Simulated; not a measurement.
Input:
A basis named .json is the Basis Set Exchange file of that set.

Input:
```yaml
crystal:
  periodic: [false, false, false]
  atoms:
    - {symbol: Sb, position_ang: [0.21348782, 0.15155298, -0.00564657]}
    - {symbol: F, position_ang: [-1.38497171, -0.98317830, 0.03663131]}
    - {symbol: F, position_ang: [-1.11370954, 1.75804384, 0.09439721]}
    - {symbol: F, position_ang: [1.28891696, -1.63366576, -0.09903129]}
basis:
  gaussian:
    orbitals: def2-QZVPP.json
    fitting: {mean_field: def2-universal-jkfit, correlation: def2-QZVPP-RIFIT.json}
total_charge: -1
magnetization: {spin_polarized: true, initial_magnetization: 1}
correlation: {method: mp2, electrons: outside_noble_gas}
```

### Question
Predict the final energy.

### Answer
-538.81824 Eh (RI-MP2/def2-QZVPP). The basis has 253 functions.
